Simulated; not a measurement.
A made-up structure of C2H5NSi, closed shell:

```xyz
9
angstrom
C -0.7166 0.7388 -0.9568
Si 0.1305 -0.6309 -0.0370
C 0.7685 -0.4688 1.6148
N 1.7047 -0.3122 0.7598
H -0.3600 0.7860 -1.9890
H 0.2199 -1.1398 2.2250
H -1.7978 0.5826 -0.9826
H -0.0441 -1.9710 -0.6374
H 0.8304 -0.4218 2.7039
```

It is relaxed with PBE-D4/def2-SVP and then PBE0-D4/def2-TZVP. Atoms count as bonded within 1.22 times the sum of their covalent radii (H–H: 0.88 Å). The end point is not checked to be a true minimum.

(1) Does its bonding change? (A judgement: the text doesn't fix the answer.)

## Answers

(1) The calculation gives: Yes. Formed: none; broken: Si2–C3.

Where it ends: The first stage lowers the energy by 5.72 eV in 17 steps. It ends as C₂H₅NSi (C=N[SiH]=C):
```
atom    x (Å)    y (Å)    z (Å)
  C1  -0.7329   0.5018  -1.4713
 Si2  -0.3021  -0.5012  -0.1756
  C3   1.0787  -0.6730   2.0644
  N4   0.7363   0.0459   1.0847
  H5  -0.3755   1.5205  -1.5596
  H6   0.7540  -1.7144   2.2163
  H7  -1.3867   0.1517  -2.2612
  H8  -0.7787  -1.9009  -0.0324
  H9   1.7425  -0.2677   2.8353
```

For scale, one of the runs: PBE0-D4/def2-TZVP relaxation, 160 basis functions, launched by `dft run in.yaml --threads 2 --pin off --events-out ev --progress --plain --max-ram 4352MiB`. Hardware: 2 CPU threads of an Intel Xeon Platinum 8559C, shared host. Wall time about 14 s.
